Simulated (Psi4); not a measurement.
Psi4 was given this input:
```
memory 2 GB

molecule {
0 1
  O    -1.52536561   -0.15623461   -1.13638580
  Ge   -0.12839156   -0.01326967   -0.10093655
  Cl   -0.32989829    1.74429531    1.06983402
  Cl    1.46298973    0.09255401   -1.44970881
  Cl   -0.03283711   -1.72531714    1.14810554
  H    -2.39286883   -0.22154079   -0.73886692
}

set basis cc-pv(d+d)z

energy('r2scan')
print_variables()
```

Problem. Give the total energy at the level Psi4 with R2SCAN/cc-pV(D+d)Z.

Solution. -3533.4355 Eh

Problem. Estimate the dipole moment that R2SCAN/cc-pV(D+d)Z returns for this input.

Solution. 1.39 D

Problem. Estimate the number of basis functions that R2SCAN/cc-pV(D+d)Z returns for this input.

Solution. 115

Problem. Give the nuclear repulsion energy at the level R2SCAN/cc-pV(D+d)Z.

Solution. 706.8232 Eh

Problem. Roughly what does it cost on one core?

Solution. around 25 core-seconds (rough).
